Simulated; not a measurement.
A nudged elastic band was laid between two geometries of C2H5LiSi (9 atoms, charge 0, multiplicity 1).

The calculation used RKS revPBE-D4/def2-SVP.

```json
{"movable images": "5", "climbing image": "yes", "spring": "5.0 eV/Å²", "optimiser": "quadratic models (default)", "start path": "through a guess of the saddle point", "force threshold": "0.05 eV/Å", "iteration limit": "60", "end points": "relaxed"}
```

First end point:

```xyz
9
Properties=species:S:1:pos:R:3
Li -2.106 -0.255 2.337
Si -0.492 0.030 0.528
C -0.211 1.652 -0.089
C 0.594 -1.261 -0.403
H -0.738 2.537 0.314
H 0.499 1.887 -0.905
H 1.275 -1.793 0.295
H 1.211 -0.762 -1.179
H -0.033 -2.034 -0.897
```

Last end point:

```xyz
9
Properties=species:S:1:pos:R:3
Li -1.636 -0.130 2.696
Si -0.395 0.053 0.603
C -0.388 1.606 -0.222
C 0.640 -1.250 -0.369
H -0.925 2.488 0.172
H 0.145 1.795 -1.174
H 0.014 -2.117 -0.671
H 1.471 -1.650 0.251
H 1.073 -0.796 -1.285
```

**Question.** What changes between the two ends?

**Answer.** No bond is made or broken. The dihedral Li1–Si2–C4–H8 goes from 180 to -59°. The two ends are copies of one structure, up to a mirror image or an exchange of like atoms.

**Question.** What energy profile does the band end with?

**Answer.** The forces met the threshold. The highest image is number 3 of 0 to 6, 0.6 kcal/mol above the ends, which have the same energy within 2 meV. A vibrational analysis at the climbing image gives one clearly imaginary mode, 100i cm⁻¹: a first-order saddle point.

| image | path coordinate (Å) | energy (kcal/mol) | dihedral Li1–Si2–C4–H8 (°) |
| --- | --- | --- | --- |
| 0 | 0.00 | 0.0 | 180 |
| 1 | 0.57 | 0.1 | -161 |
| 2 | 1.13 | 0.4 | -141 |
| 3 | 1.70 | 0.6 | -121 |
| 4 | 2.26 | 0.4 | -100 |
| 5 | 2.83 | 0.1 | -80 |
| 6 | 3.40 | 0.0 | -59 |

**Question.** What is the geometry of the highest image?

**Answer.** 
```xyz
9
Properties=species:S:1:pos:R:3
Li -1.734 -0.133 2.643
Si -0.412 0.035 0.605
C -0.315 1.616 -0.160
C 0.600 -1.266 -0.400
H -0.828 2.506 0.249
H 0.255 1.819 -1.088
H 0.561 -2.277 0.055
H 1.666 -0.959 -0.465
H 0.208 -1.341 -1.437
```

**Question.** What are the harmonic wavenumbers there?

**Answer.** 100i, 97, 112, 224, 438, 519, 624, 668, 683, 726, 793, 893, 1191, 1328, 1388, 1394, 2957, 3027, 3052, 3061, 3121 cm⁻¹.

The run took 2.2 min on 1 thread of Arm Neoverse V2, with other jobs on the host, peak memory 0.25 GiB.
